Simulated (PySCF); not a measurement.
The aim was a calculation of H₄Cl₂Ga₂, singlet, at a GFN2-xTB geometry (such geometries of metal compounds can be far from the true shape) with HF/6-31G run with PySCF.

PySCF was given this input:
```python
from pyscf import gto, scf

mol = gto.M(
    atom='''
Ga    1.628237   -0.000363   -0.006191
Ga   -1.628237    0.000363    0.006191
Cl    0.000328    1.601139   -0.007613
H     2.365932    0.005961    1.355744
H     2.355551   -0.007014   -1.373697
Cl   -0.000328   -1.601139    0.007613
H    -2.355551    0.007014    1.373697
H    -2.365932   -0.005961   -1.355744
''',
    basis='6-31g',
    charge=0,
    spin=0,
    verbose=3,
    unit='Bohr',
)

mf = scf.RHF(mol)
mf.kernel()
```

The log (banner, timings and long lists left out):

```
converged SCF energy = -4757.20979288631
```

Problem. What went wrong, and how is it mended?

Solution. unit='Bohr' was typed over coordinates in ångström. The run ends without an error, but with the wrong result: -4757.20979 Eh against -4767.17836 Eh for the correct input (9.97 Eh). Signs: nuclear repulsion 1462.45 Eh in place of 773.89 Eh. Mend: drop the unit.
```diff
     spin=0,
-    unit='Bohr',
 )
```
